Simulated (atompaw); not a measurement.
Pm PAW (atompaw): all-electron and pseudo phase curves

atompaw 4.2.0.5 input, output lines left out:

```
Pm 61
LDA-PW scalarrelativistic loggrid 2001 logderivrange -5 5 251
6 6 5 4 0 0
6 0 1.5
6 1 0.5
5 2 0
4 3 5
0 0 0
c
c
c
c
v
v
c
c
c
v
v
c
c
v
v
3
3.00 2.35 2.45 1.70
n
n
y
2.9
n
y
1.15
n
custom rrkj vanderbiltortho besselshape
4 -0.5 troulliermartins
2.00
1.90
2.10
2.90
3.00
3.00
1.05
1.05
```

The phase is arctan(r·u′/u) with u = r·R(r), unwrapped; energies in Ry, scanned from -5 to 5 Ry. A pole is an energy at which the radial function vanishes at the test radius. The pseudo phase is shifted by a multiple of π to meet the all-electron one at the reference energy, and phase errors are pseudo minus all-electron; the curves can meet again beyond the range given. Levels narrower than the energy grid can be missing from the lists of poles.

```csv
channel,radius (bohr),reference energy (Ry),"poles, all-electron","poles, pseudo",unbroken range about the reference energy with phases within 0.05 rad,phase error 1 Ry above the reference energy (rad)
s,3.02,-0.30,"-3.08, 2.48","-3.08, 2.43",below 4.1,-0.001
p,3.02,-0.12,"-1.54, 3.71","-1.54, 4.06",the whole range,+0.019
d,3.02,-0.18,0.62,0.61,the whole range,-0.003
f,3.02,-0.22,"-0.17, 3.26","-0.17, 3.27",the whole range,+0.000
```

Phases in the s channel:

| E (Ry) | all-electron | pseudo |
| --- | --- | --- |
| -5.00 | 1.401 | 1.401 |
| -4.52 | 1.387 | 1.387 |
| -4.04 | 1.366 | 1.366 |
| -3.56 | 1.316 | 1.316 |
| -3.08 | -1.563 | -1.563 |
| -2.60 | -1.761 | -1.762 |
| -2.12 | -1.811 | -1.811 |
| -1.64 | -1.865 | -1.865 |
| -1.16 | -1.947 | -1.948 |
| -0.68 | -2.109 | -2.109 |
| -0.20 | -2.556 | -2.556 |
| 0.28 | -3.700 | -3.700 |
| 0.76 | -4.321 | -4.322 |
| 1.24 | -4.526 | -4.528 |
| 1.72 | -4.625 | -4.627 |
| 2.20 | -4.685 | -4.689 |
| 2.68 | -4.731 | -4.737 |
| 3.16 | -4.770 | -4.781 |
| 3.64 | -4.809 | -4.831 |
| 4.12 | -4.856 | -4.910 |
| 4.60 | -4.922 | -5.113 |

The atompaw run behind this needed 25 s of wall time on one thread (processor not recorded).
